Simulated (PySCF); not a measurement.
[Cd(OCH3)(Br)], neutral singlet in the gas phase. 

Cartesian coordinates (Å):
```xyz
7

Cd    -0.0440    -0.0031    -0.0026
O     -0.3246    -0.6338    -1.8486
C      0.7377    -0.8772    -2.7318
H      1.3493     0.0216    -2.9557
H      0.3123    -1.2194    -3.6939
H      1.4318    -1.6729    -2.3895
Br     0.0982     0.7638     2.2706
```
Charge 0, spin multiplicity 1.

All levels are single points at this geometry (r2SCAN-D4/def2-SVP); Pople sets use spherical d functions. Orbital energies aren't observables, and empty levels follow the basis.

HF/6-31G* (LANL2DZ on Cd) in PySCF gives HOMO (eV) = -11.02.

Q: Estimate the HOMO (eV) from each of these levels: TPSSh-D3(BJ)/def2-TZVP in PySCF; B3LYP/6-31G* (LANL2DZ on Cd) in PySCF; BP86/6-31G* (LANL2DZ on Cd) in PySCF; M06-2X/6-31G* (LANL2DZ on Cd) in PySCF; PBE/6-31G* (LANL2DZ on Cd) in PySCF.

A: 
| level | HOMO (eV) |
|---|---|
| TPSSh-D3(BJ)/def2-TZVP in PySCF | -6.66 |
| B3LYP/6-31G* (LANL2DZ on Cd) in PySCF | -6.90 |
| BP86/6-31G* (LANL2DZ on Cd) in PySCF | -5.75 |
| M06-2X/6-31G* (LANL2DZ on Cd) in PySCF | -8.72 |
| PBE/6-31G* (LANL2DZ on Cd) in PySCF | -5.62 |
